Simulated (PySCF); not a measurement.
PySCF input for fluoromethyl(silyloxy)silane (CH7FOSi2), SMILES FC[SiH2]O[SiH3], PBE/def2-TZVP. Geometry optimised at B3LYP-D3(BJ)/def2-SVP. One conformer was computed; it need not be the lowest.

```python
import numpy as np
from pyscf import gto, scf, dft, lo
from pyscf.data import radii
from pyscf.prop.polarizability import rks as pol

mol = gto.M(
    atom='''
    F    -3.13940269    0.12262523    0.01516417
    C    -1.94551513   -0.59561492    0.04379589
    Si   -0.51111096    0.64191907   -0.03398728
    O     0.89614986   -0.23821850    0.00142041
    Si    2.55501743   -0.29620829    0.00370992
    H    -1.92268019   -1.29628769   -0.81051207
    H    -1.90812842   -1.20125527    0.96743717
    H    -0.58459307    1.56242325    1.13512865
    H    -0.60456920    1.43267855   -1.29309883
    H     3.09578831    0.44830970    1.17786687
    H     3.09426901    0.31135996   -1.24739300
    H     2.97373915   -1.72136923    0.08383799
    ''',
    basis='def2-TZVP',
    charge=0,
    spin=0,
    max_memory=1600,
    verbose=4,
)
mf = dft.RKS(mol, xc='pbe').density_fit(auxbasis='def2-universal-jkfit')
mf.grids.level = 3
mf.conv_tol = 1e-10
mf.max_cycle = 100
mf.kernel()
mf.analyze()

# [left out here: the lines that compute and print the populations, bond orders and multipoles]
```

Log of the run:

```
[...]
MO #148 energy= 2.56585177150809   occ= 0
MO #149 energy= 2.61480994791419   occ= 0
MO #150 energy= 2.6176351099852    occ= 0
MO #151 energy= 2.69400600001814   occ= 0
MO #152 energy= 2.7165062084169    occ= 0
MO #153 energy= 2.7228147241202    occ= 0
MO #154 energy= 2.76715311293176   occ= 0
MO #155 energy= 2.78684158726828   occ= 0
MO #156 energy= 2.81389867988247   occ= 0
MO #157 energy= 3.01266651492895   occ= 0
MO #158 energy= 3.02048047146005   occ= 0
MO #159 energy= 3.05207907060324   occ= 0
MO #160 energy= 3.09041254375615   occ= 0
MO #161 energy= 3.14840784344099   occ= 0
MO #162 energy= 3.19289963604731   occ= 0
MO #163 energy= 3.19511815202425   occ= 0
MO #164 energy= 3.30649752449619   occ= 0
MO #165 energy= 3.36172897641824   occ= 0
MO #166 energy= 3.37409451859826   occ= 0
MO #167 energy= 3.39440833635829   occ= 0
MO #168 energy= 3.46616639958437   occ= 0
MO #169 energy= 3.63612180102588   occ= 0
MO #170 energy= 3.67229492939615   occ= 0
MO #171 energy= 3.75346185128411   occ= 0
MO #172 energy= 4.10358754281849   occ= 0
MO #173 energy= 4.173549445814     occ= 0
MO #174 energy= 5.0073550122544    occ= 0
MO #175 energy= 5.01028402456652   occ= 0
MO #176 energy= 5.02422030654175   occ= 0
MO #177 energy= 5.08015591469029   occ= 0
MO #178 energy= 5.10531992043785   occ= 0
MO #179 energy= 5.1968778174591    occ= 0
MO #180 energy= 5.20168836978519   occ= 0
MO #181 energy= 5.24320733916136   occ= 0
MO #182 energy= 6.00600431349634   occ= 0
MO #183 energy= 6.03340382432598   occ= 0
MO #184 energy= 6.06300588357522   occ= 0
MO #185 energy= 6.2182353589624    occ= 0
MO #186 energy= 6.24907665376461   occ= 0
MO #187 energy= 6.26407722507188   occ= 0
MO #188 energy= 6.40386447346774   occ= 0
MO #189 energy= 6.5157143606679    occ= 0
MO #190 energy= 6.54549608043899   occ= 0
MO #191 energy= 6.69810999253763   occ= 0
MO #192 energy= 6.74512935261161   occ= 0
MO #193 energy= 6.74928356696813   occ= 0
MO #194 energy= 6.81204976001599   occ= 0
MO #195 energy= 6.82382882084525   occ= 0
MO #196 energy= 6.93926703138016   occ= 0
MO #197 energy= 7.05773638350281   occ= 0
MO #198 energy= 7.06254851803385   occ= 0
MO #199 energy= 7.11514546992792   occ= 0
MO #200 energy= 8.18859297461777   occ= 0
MO #201 energy= 8.20272517093273   occ= 0
MO #202 energy= 8.58069632375275   occ= 0
MO #203 energy= 8.5951885366701    occ= 0
MO #204 energy= 8.84089320230478   occ= 0
MO #205 energy= 10.9426785806252   occ= 0
MO #206 energy= 11.2799222621171   occ= 0
MO #207 energy= 21.8944385530113   occ= 0
MO #208 energy= 43.2192771002523   occ= 0
MO #209 energy= 56.6082872509321   occ= 0
 ** Mulliken pop on meta-lowdin orthogonal AOs  **
 ** Mulliken pop  **
pop of  0 F 1s            1.99995
pop of  0 F 2s            1.85111
pop of  0 F 3s            0.00402
pop of  0 F 4s            0.00045
pop of  0 F 5s            0.00002
pop of  0 F 2px           1.62579
pop of  0 F 2py           1.84156
pop of  0 F 2pz           1.96298
pop of  0 F 3px           0.00148
pop of  0 F 3py           0.00340
pop of  0 F 3pz           0.00334
pop of  0 F 4px           0.00013
pop of  0 F 4py           0.00010
pop of  0 F 4pz           0.00006
pop of  0 F 3dxy          0.00213
pop of  0 F 3dyz          0.00025
pop of  0 F 3dz^2         0.00088
pop of  0 F 3dxz          0.00080
pop of  0 F 3dx2-y2       0.00138
pop of  0 F 4dxy          0.00021
pop of  0 F 4dyz          0.00002
pop of  0 F 4dz^2         0.00010
pop of  0 F 4dxz          0.00007
pop of  0 F 4dx2-y2       0.00013
pop of  0 F 4f-3          0.00010
pop of  0 F 4f-2          0.00002
pop of  0 F 4f-1          0.00002
pop of  0 F 4f+0          0.00002
pop of  0 F 4f+1          0.00005
pop of  0 F 4f+2          0.00001
pop of  0 F 4f+3          0.00005
pop of  1 C 1s            1.99986
pop of  1 C 2s            1.06848
pop of  1 C 3s            0.00361
pop of  1 C 4s            0.00253
pop of  1 C 5s            0.00026
pop of  1 C 2px           0.84418
pop of  1 C 2py           1.06839
pop of  1 C 2pz           1.15110
pop of  1 C 3px           0.00658
pop of  1 C 3py           0.00401
pop of  1 C 3pz           0.00379
pop of  1 C 4px           0.00111
pop of  1 C 4py           0.00047
pop of  1 C 4pz           0.00044
pop of  1 C 3dxy          0.00375
pop of  1 C 3dyz          0.00166
pop of  1 C 3dz^2         0.00138
pop of  1 C 3dxz          0.00300
pop of  1 C 3dx2-y2       0.00305
pop of  1 C 4dxy          0.00039
pop of  1 C 4dyz          0.00031
pop of  1 C 4dz^2         0.00013
pop of  1 C 4dxz          0.00033
pop of  1 C 4dx2-y2       0.00039
pop of  1 C 4f-3          0.00056
pop of  1 C 4f-2          0.00011
pop of  1 C 4f-1          0.00123
pop of  1 C 4f+0          0.00008
pop of  1 C 4f+1          0.00006
pop of  1 C 4f+2          0.00007
pop of  1 C 4f+3          0.00027
pop of  2 Si 1s           1.99998
pop of  2 Si 2s           1.99956
pop of  2 Si 3s           1.02057
pop of  2 Si 4s           0.00462
pop of  2 Si 5s           0.00037
pop of  2 Si 2px          1.99978
pop of  2 Si 2py          1.99979
pop of  2 Si 2pz          1.99979
pop of  2 Si 3px          0.49037
pop of  2 Si 3py          0.70775
pop of  2 Si 3pz          0.85566
pop of  2 Si 4px          0.00803
pop of  2 Si 4py          0.00944
pop of  2 Si 4pz          0.00974
pop of  2 Si 5px          0.00219
pop of  2 Si 5py          0.00116
pop of  2 Si 5pz          0.00053
pop of  2 Si 6px          0.00019
pop of  2 Si 6py          0.00012
pop of  2 Si 6pz          0.00008
pop of  2 Si 3dxy         0.01008
pop of  2 Si 3dyz         0.01131
pop of  2 Si 3dz^2        0.00508
pop of  2 Si 3dxz         0.00826
pop of  2 Si 3dx2-y2      0.00834
pop of  2 Si 4dxy         0.00197
pop of  2 Si 4dyz         0.00317
pop of  2 Si 4dz^2        0.00159
pop of  2 Si 4dxz         0.00087
pop of  2 Si 4dx2-y2      0.00235
pop of  2 Si 4f-3         0.00075
pop of  2 Si 4f-2         0.00016
pop of  2 Si 4f-1         0.00102
pop of  2 Si 4f+0         0.00014
pop of  2 Si 4f+1         0.00030
pop of  2 Si 4f+2         0.00043
pop of  2 Si 4f+3         0.00049
pop of  3 O 1s            1.99993
pop of  3 O 2s            1.61025
pop of  3 O 3s            0.00116
pop of  3 O 4s            0.00088
pop of  3 O 5s            0.00010
pop of  3 O 2px           1.54816
pop of  3 O 2py           1.77955
pop of  3 O 2pz           1.83204
pop of  3 O 3px           0.00125
pop of  3 O 3py           0.00503
pop of  3 O 3pz           0.00658
pop of  3 O 4px           0.00209
pop of  3 O 4py           0.00076
pop of  3 O 4pz           0.00043
pop of  3 O 3dxy          0.00161
pop of  3 O 3dyz          0.00059
pop of  3 O 3dz^2         0.00137
pop of  3 O 3dxz          0.00008
pop of  3 O 3dx2-y2       0.00201
pop of  3 O 4dxy          0.00023
pop of  3 O 4dyz          0.00009
pop of  3 O 4dz^2         0.00023
pop of  3 O 4dxz          0.00006
pop of  3 O 4dx2-y2       0.00028
pop of  3 O 4f-3          0.00044
pop of  3 O 4f-2          0.00007
pop of  3 O 4f-1          0.00007
pop of  3 O 4f+0          0.00019
pop of  3 O 4f+1          0.00032
pop of  3 O 4f+2          0.00017
pop of  3 O 4f+3          0.00044
pop of  4 Si 1s           1.99998
pop of  4 Si 2s           1.99955
pop of  4 Si 3s           1.04747
pop of  4 Si 4s           0.00459
pop of  4 Si 5s           0.00035
pop of  4 Si 2px          1.99978
pop of  4 Si 2py          1.99980
pop of  4 Si 2pz          1.99980
pop of  4 Si 3px          0.45992
pop of  4 Si 3py          0.85323
pop of  4 Si 3pz          0.85286
pop of  4 Si 4px          0.00897
pop of  4 Si 4py          0.01019
pop of  4 Si 4pz          0.01047
pop of  4 Si 5px          0.00205
pop of  4 Si 5py          0.00055
pop of  4 Si 5pz          0.00050
pop of  4 Si 6px          0.00020
pop of  4 Si 6py          0.00008
pop of  4 Si 6pz          0.00008
pop of  4 Si 3dxy         0.01300
pop of  4 Si 3dyz         0.00470
pop of  4 Si 3dz^2        0.00494
pop of  4 Si 3dxz         0.01437
pop of  4 Si 3dx2-y2      0.00715
pop of  4 Si 4dxy         0.00151
pop of  4 Si 4dyz         0.00124
pop of  4 Si 4dz^2        0.00157
pop of  4 Si 4dxz         0.00172
pop of  4 Si 4dx2-y2      0.00197
pop of  4 Si 4f-3         0.00026
pop of  4 Si 4f-2         0.00015
pop of  4 Si 4f-1         0.00062
pop of  4 Si 4f+0         0.00007
pop of  4 Si 4f+1         0.00069
pop of  4 Si 4f+2         0.00010
pop of  4 Si 4f+3         0.00065
pop of  5 H 1s            0.86720
pop of  5 H 2s            0.00472
pop of  5 H 3s            0.00276
pop of  5 H 2px           0.00021
pop of  5 H 2py           0.00036
pop of  5 H 2pz           0.00055
pop of  6 H 1s            0.86723
pop of  6 H 2s            0.00472
pop of  6 H 3s            0.00276
pop of  6 H 2px           0.00020
pop of  6 H 2py           0.00030
pop of  6 H 2pz           0.00061
pop of  7 H 1s            1.09734
pop of  7 H 2s            0.00383
pop of  7 H 3s            0.00103
pop of  7 H 2px           0.00018
pop of  7 H 2py           0.00140
pop of  7 H 2pz           0.00257
pop of  8 H 1s            1.09727
pop of  8 H 2s            0.00384
pop of  8 H 3s            0.00103
pop of  8 H 2px           0.00018
pop of  8 H 2py           0.00103
pop of  8 H 2pz           0.00295
pop of  9 H 1s            1.09279
pop of  9 H 2s            0.00352
pop of  9 H 3s            0.00103
pop of  9 H 2px           0.00051
pop of  9 H 2py           0.00106
pop of  9 H 2pz           0.00260
pop of  10 H 1s           1.09270
pop of  10 H 2s           0.00352
pop of  10 H 3s           0.00103
pop of  10 H 2px          0.00051
pop of  10 H 2py          0.00072
pop of  10 H 2pz          0.00295
pop of  11 H 1s           1.08440
pop of  11 H 2s           0.00358
pop of  11 H 3s           0.00080
pop of  11 H 2px          0.00034
pop of  11 H 2py          0.00377
pop of  11 H 2pz          0.00003
 [note: PySCF takes these on meta-Lowdin orbitals]
 ** Mulliken atomic charges  **
charge of    0F =     -0.30063
charge of    1C =     -0.17156
charge of    2Si =      0.83396
charge of    3O =     -0.79649
charge of    4Si =      0.69486
charge of    5H =      0.12421
charge of    6H =      0.12418
charge of    7H =     -0.10637
charge of    8H =     -0.10630
charge of    9H =     -0.10151
charge of   10H =     -0.10143
charge of   11H =     -0.09292
Dipole moment(X, Y, Z, Debye):  1.22886, -0.73532,  0.03346
Mulliken charges [-0.2093 -0.0779  0.2968 -0.3198  0.2462  0.1096  0.1096 -0.0323 -0.0322
 -0.0316 -0.0315 -0.0277] spin [0. 0. 0. 0. 0. 0. 0. 0. 0. 0. 0. 0.]
lowdin charges [ 0.0865 -0.4567  0.1769  0.0027  0.1341  0.1226  0.1226 -0.0322 -0.0322
 -0.0421 -0.0421 -0.0402] spin [0. 0. 0. 0. 0. 0. 0. 0. 0. 0. 0. 0.]
meta_lowdin charges [-0.3006 -0.1716  0.834  -0.7965  0.6949  0.1242  0.1242 -0.1064 -0.1063
 -0.1015 -0.1014 -0.0929] spin [0. 0. 0. 0. 0. 0. 0. 0. 0. 0. 0. 0.]
IAO charges [-0.3119 -0.2678  0.9741 -0.85    0.8237  0.1526  0.1526 -0.1383 -0.1383
 -0.1355 -0.1354 -0.1259] spin [0. 0. 0. 0. 0. 0. 0. 0. 0. 0. 0. 0.]
bond order F1-C2: Mayer 0.984, Wiberg (Lowdin) 1.658
bond order F1-Si3: Mayer 0.051, Wiberg (Lowdin) 0.136
bond order C2-Si3: Mayer 0.997, Wiberg (Lowdin) 1.146
bond order Si3-O4: Mayer 1.148, Wiberg (Lowdin) 1.576
bond order Si3-Si5: Mayer 0.064, Wiberg (Lowdin) 0.195
bond order O4-Si5: Mayer 1.170, Wiberg (Lowdin) 1.610
bond order C2-H6: Mayer 0.932, Wiberg (Lowdin) 0.895
bond order C2-H7: Mayer 0.932, Wiberg (Lowdin) 0.895
bond order Si3-H8: Mayer 0.930, Wiberg (Lowdin) 0.925
bond order Si3-H9: Mayer 0.930, Wiberg (Lowdin) 0.925
bond order Si5-H10: Mayer 0.935, Wiberg (Lowdin) 0.966
bond order Si5-H11: Mayer 0.935, Wiberg (Lowdin) 0.966
bond order Si5-H12: Mayer 0.939, Wiberg (Lowdin) 0.969
dipole / D [ 1.2289 -0.7353  0.0335] traceless quadrupole (Buckingham) / D A [[-5.082   3.0171 -0.092 ]
 [ 3.0171  2.754  -0.0494]
 [-0.092  -0.0494  2.3281]]
ESP charges [-0.1919 -0.1177  0.5084 -0.3497  0.3033  0.1041  0.1043 -0.099  -0.099
 -0.0558 -0.0558 -0.0512]
Isotropic polarizability 69.5116888759
Polarizability anisotropy 14.738824824
```

The run converged.

Cost: very roughly 110 core-seconds.
